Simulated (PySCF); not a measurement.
This PySCF input asks for the NMR shieldings of Ga(THF)2H3, C₈H₁₉GaO₂; the geometry comes from PBE0-D3(BJ)/def2-SVP.

```python
import basis_set_exchange as bse
import numpy as np
from pyscf import gto, dft
from pyscf.prop import nmr

atoms = """
Ga   -0.198050    0.346803   -0.002853
O     0.127026    0.532684    2.262940
C     0.753143   -0.583455    2.882323
C    -0.357485   -1.354126    3.616842
C    -1.603054   -0.471682    3.439934
C    -1.010254    0.870812    3.040873
H     1.526303   -0.219595    3.581298
H     1.249935   -1.161318    2.090477
H    -0.509843   -2.355454    3.191244
H    -0.101932   -1.484290    4.678901
H    -2.230447   -0.851510    2.620610
H    -2.221145   -0.409651    4.346723
H    -1.664249    1.497062    2.419357
H    -0.690214    1.456351    3.923784
O    -0.530653    0.190646   -2.269115
C     0.055302   -0.944488   -2.892461
C     1.313721   -0.441364   -3.622299
C     1.270500    1.082300   -3.429349
C    -0.177290    1.330960   -3.036247
H    -0.673080   -1.384064   -3.595949
H     0.261215   -1.682095   -2.104184
H     2.230968   -0.874254   -3.200481
H     1.279149   -0.714827   -4.687217
H     1.929615    1.384362   -2.602619
H     1.568416    1.641548   -4.327681
H    -0.338393    2.217372   -2.408145
H    -0.837473    1.397178   -3.922100
H     1.373256    0.260348   -0.218696
H    -0.950973    1.738091    0.003788
H    -0.987533   -1.015415    0.207053
"""
names = {"Ga": "pcSseg-2", "O": "pcSseg-1", "C": "pcSseg-1", "H": "pcSseg-1"}
basis = {el: gto.basis.parse(bse.get_basis(n, elements=[el], fmt="nwchem")) for el, n in names.items()}
mol = gto.M(atom=atoms, basis=basis, charge=0, verbose=0)
mf = dft.RKS(mol, xc="PBE0")
mf.grids.level = 2
mf.grids.alignment = dft.numint.BLKSIZE   # the property module wants whole blocks of grid points
mf.conv_tol = 1e-9
mf.kernel()

calc = nmr.RKS(mf)   # GIAO
C = mf.mo_coeff
Co = C[:, mf.mo_occ > 0]
resp = mf.gen_response(singlet=True, hermi=2)
def vind(x):   # induced exchange potential for any number of trial vectors
    d = np.einsum("pi,xij,qj->xpq", C, 2 * x.reshape(-1, C.shape[1], Co.shape[1]), Co, optimize=True)
    return np.einsum("xpq,pi,qj->xij", resp(d - d.transpose(0, 2, 1)), C, Co, optimize=True).ravel()
mo1, _ = nmr.rhf.solve_mo1(calc, with_cphf=vind)
sigma = calc.kernel(mo1)
for i, s in enumerate(sigma):   # ppm
    w = np.linalg.eigvalsh((s + s.T) / 2)
    print("%2d %-2s iso %8.1f  s11 %8.1f  s22 %8.1f  s33 %8.1f" % (i, mol.atom_pure_symbol(i), w.mean(), *w))
```

**Question.** What are the results?

**Answer.** 
```
 0 Ga iso   1528.4  s11   1461.5  s22   1544.4  s33   1579.3
 1 O  iso    263.5  s11    188.7  s22    265.4  s33    336.3
 2 C  iso    115.8  s11     73.4  s22    104.4  s33    169.7
 3 C  iso    159.0  s11    128.7  s22    173.9  s33    174.4
 4 C  iso    157.6  s11    131.8  s22    169.1  s33    172.0
 5 C  iso    113.8  s11     72.8  s22    104.8  s33    163.8
 6 H  iso     27.9  s11     22.4  s22     26.7  s33     34.8
 7 H  iso     27.2  s11     22.1  s22     28.4  s33     31.3
 8 H  iso     29.4  s11     25.6  s22     26.7  s33     35.8
 9 H  iso     29.7  s11     24.5  s22     27.2  s33     37.5
10 H  iso     29.3  s11     25.4  s22     27.4  s33     35.0
11 H  iso     29.8  s11     25.0  s22     26.8  s33     37.5
12 H  iso     27.1  s11     22.3  s22     27.5  s33     31.5
13 H  iso     28.2  s11     22.6  s22     26.4  s33     35.6
14 O  iso    263.9  s11    189.1  s22    265.8  s33    336.7
15 C  iso    115.9  s11     73.4  s22    104.5  s33    169.7
16 C  iso    158.9  s11    128.6  s22    173.8  s33    174.2
17 C  iso    157.6  s11    131.9  s22    169.1  s33    171.9
18 C  iso    113.8  s11     72.7  s22    104.8  s33    163.7
19 H  iso     27.9  s11     22.4  s22     26.7  s33     34.8
20 H  iso     27.2  s11     22.1  s22     28.3  s33     31.3
21 H  iso     29.4  s11     25.6  s22     26.7  s33     35.8
22 H  iso     29.7  s11     24.5  s22     27.2  s33     37.5
23 H  iso     29.3  s11     25.4  s22     27.4  s33     35.0
24 H  iso     29.8  s11     25.0  s22     26.8  s33     37.5
25 H  iso     27.1  s11     22.3  s22     27.5  s33     31.5
26 H  iso     28.2  s11     22.6  s22     26.4  s33     35.6
27 H  iso     27.1  s11     18.5  s22     28.5  s33     34.3
28 H  iso     26.9  s11     18.5  s22     27.4  s33     35.0
29 H  iso     27.1  s11     18.5  s22     28.5  s33     34.3
```

These numbers come from an equivalent density-fitted implementation of the same equations, which agrees with the script to about 0.01 ppm for H and up to a few tenths of a ppm for heavy atoms, so last digits may differ.

**Question.** Turn these shieldings into chemical shifts. Chemical shifts δ = σref − σ; [Ga(H2O)6]3+ for ⁷¹Ga (σref 1817.03); ¹⁷O (σref 334.56) vs H2O; ¹³C (σref 184.41), ¹H (σref 31.27) against TMS, all at this level.

**Answer.** Averaging equivalent atoms: Ga 0: 289; O 1/14: 70.9; C 2/5/15/18: 69.6; C 3/4/16/17: 26.1; H 27/28/29: 4.21; H 6/7/12/13/19/20/25/26: 3.65; H 8/9/10/11/21/22/23/24: 1.73 ppm. Experimental scales use liquid or dissolved standards, which lie at an offset from isolated H2O (liquid H2O: subtract about 36 ppm).

Relativistic effects, spin–orbit coupling among them, are left out; they matter for Ga and for the light atoms bonded to it.

Size and cost of the density-fitted run: 328 basis functions; peak memory 2.6 GiB.

Cost: the PBE0/pcSseg-1 Ga:pcSseg-2 NMR shielding run behind this (30 atoms in its input) took 52 s (wall time) on 2 threads of AMD EPYC 9R45. The host was shared with other jobs, which can slow a run.
